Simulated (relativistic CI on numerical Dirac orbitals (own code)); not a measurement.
**Sensitivity of the levels of Cf⁵⁶⁺ to α and to the nuclear radius**

These numbers are calculated, not measured: Dirac-Coulomb-Breit CI, separate exchange-only KLI orbitals for each configuration, derivatives by finite differences, unscaled Slater integrals, QED left out (own radial code, finite nucleus).

Configuration list (outside the closed core [Ar] 3d10): 4s²4p⁶4d⁶, 4s²4p⁶4d⁵4f, 4s²4p⁴4d⁸, 4s4p⁶4d⁷, 4p⁶4d⁸, 4s²4p⁶4d⁵5s, 4s²4p⁶4d⁴5s², 4s4p⁶4d⁶5s. Levels of other configurations are missing.

With x = (α/α₀)² − 1 an excitation energy changes as ω = ω₀ + qx; K = 2q/ω₀ is the relative enhancement. Terms are leading LS components, so labels can repeat. The field-shift factor is F = δν/δ⟨r²⟩ for the transition from the lowest level.

Lowest level 4s²4p⁶4d⁶ ³F4.

```tsv
Level	ω₀ (cm⁻¹)	q (cm⁻¹)	F (GHz/fm²)
4s²4p⁶4d⁶ ³P2	35342	4624	-3.14
4s²4p⁶4d⁶ ³P0	126917	16880	2.94
4s²4p⁶4d⁶ ⁵D3	596357	660900	70.3
4s²4p⁶4d⁶ ⁵D4	601382	653800	71.3
4s²4p⁶4d⁶ ⁵D1	617887	662500	70.2
4s²4p⁶4d⁶ ³G5	644467	651600	72
4s²4p⁶4d⁶ ³H6	648462	649300	73.5
4s²4p⁶4d⁶ ³F2	672327	657800	67.3
4s²4p⁶4d⁶ ³D3	682522	657600	71.1
4s²4p⁶4d⁶ ³P0	719489	655000	70
4s²4p⁶4d⁶ ³P1	747901	664300	71.4
4s²4p⁶4d⁶ ¹G4	751887	660500	73.9
4s²4p⁶4d⁶ ¹D2	755274	668500	72.5
4s²4p⁶4d⁶ ³F3	757059	657700	72.3
4s²4p⁶4d⁶ ⁵D2	1217492	1.319e+06	139
4s²4p⁶4d⁶ ⁵D0	1228439	1.315e+06	142
4s²4p⁶4d⁶ ³H4	1249949	1.312e+06	141
4s²4p⁶4d⁶ ⁵D3	1260738	1.311e+06	140
4s²4p⁶4d⁶ ³H5	1274988	1.311e+06	143
4s²4p⁶4d⁶ ¹I6	1295046	1.307e+06	145
4s²4p⁶4d⁶ ³F3	1304436	1.316e+06	142
4s²4p⁶4d⁶ ³D1	1306120	1.311e+06	139
4s²4p⁶4d⁶ ¹G4	1324239	1.308e+06	143
```

At this charge energies of transitions that change n are usually good to better than 1 %, and those within a shell (Δn = 0) to a few per cent.

Q: Which transition from the lowest level has the largest |K|?

A: 4s²4p⁶4d⁶ ⁵D3 at 596357 cm⁻¹, K = 2.22.
